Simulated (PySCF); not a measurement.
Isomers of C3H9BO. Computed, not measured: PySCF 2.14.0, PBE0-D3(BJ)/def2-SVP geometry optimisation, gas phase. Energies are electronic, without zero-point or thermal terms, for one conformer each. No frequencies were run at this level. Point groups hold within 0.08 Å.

Question: Order them by energy at this level, lowest first, and give relative energies in kJ/mol.
A. `[CH3:1][CH2:2][B:3]([CH3:4])[OH:5]` with C1–C2–B3–C4 -70°, C2–B3–O5–H -179°
B. `[H]B([H])([H])<-O=C(C)C` (B(OCMe2)H3)
C. `[BH2:1][O:2][CH2:3][CH2:4][CH3:5]` with H–B1–O2–C3 179° and -1°, B1–O2–C3–C4 -113°, O2–C3–C4–C5 -176°
D. `[BH2:1][O:2][CH:3]([CH3:4])[CH3:5]` with H–B1–O2–C3 0° and 180°, B1–O2–C3–C4 -119°
E. `[BH2:1][CH2:2][CH2:3][O:4][CH3:5]` with H–B1–C2–C3 0° and 180°, B1–C2–C3–O4 179°, C2–C3–O4–C5 180°
F. `[CH3:1][CH2:2][BH:3][O:4][CH3:5]` with C1–C2–B3–O4 180°, C2–B3–O4–C5 0°
G. `[CH3:1][B:2]([CH3:3])[CH2:4][OH:5]` with C1–B2–C4–O5 179°, B2–C4–O5–H -178°

Answer: A (0.0), F (99.0), D (107.1), C (121.7), G (185.8), B (240.4), E (312.5).

As drawn, the lowest has an O–H bond and a B–O bond, which the highest lacks. Neighbours about 10 kJ/mol apart or less (CCBOC and BOC(C)C) can change places with a better method, another conformer or zero-point energy.

| SMILES | E (Eh) | E rel (kJ/mol) | dipole (D) | point group | A, B, C (MHz) |
| --- | --- | --- | --- | --- | --- |
| CCB(C)O | -219.46210 | 0.0 | 1.48 | C1 | 6726, 3432, 2613 |
| CCBOC | -219.42440 | 99.0 | 2.01 | – | 14219, 2432, 2161 |
| BOC(C)C | -219.42132 | 107.1 | 1.94 | Cs | 7641, 3915, 2938 |
| BOCCC | -219.41574 | 121.7 | 1.94 | C1 | 18502, 2263, 2245 |
| CB(C)CO | -219.39133 | 185.8 | 1.41 | – | 7216, 3379, 2403 |
| [H]B([H])([H])<-O=C(C)C | -219.37055 | 240.4 | 6.42 | Cs | 8336, 3853, 2785 |
| BCCOC | -219.34310 | 312.5 | 0.91 | Cs | 22085, 2192, 2071 |

Time and hardware: 7 timed runs behind this (PBE0-D3(BJ)/def2-SVP geometry optimisation; inputs of 14 atoms) needed 21 to 86 s of wall time each (median 45 s), on one thread of various AMD EPYC and Arm Neoverse processors (where recorded). Some hosts were shared with other jobs.
